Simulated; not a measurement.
All-electron atom: Eu XV in [Kr] 4d10 4f2 5s1. All-electron calculation, Dirac Kohn-Sham, BLYP, spin-unpolarised, spherical densities, finite nucleus; open shells fill j = l - 1/2 first; Fermi nuclear charge, rms radius 5.1115 fm. Program: a radial shooting solver on a logarithmic mesh with Libxc functionals.

X-ray form factor f0, the Fourier transform of the density (f0(0) = 49):

sin(theta)/lambda (1/angstrom)  f0 (electrons)
0.05                                    48.796
0.1                                     48.195
0.15                                    47.226
0.2                                     45.934
0.25                                    44.376
0.3                                     42.616
0.4                                     38.738
0.5                                     34.757
0.6                                     31.004
0.8                                     24.841
1                                       20.615
1.25                                    17.308
1.5                                     15.076
2                                       11.396

The run behind this took 0.11 s of wall time on one thread (processor not recorded).
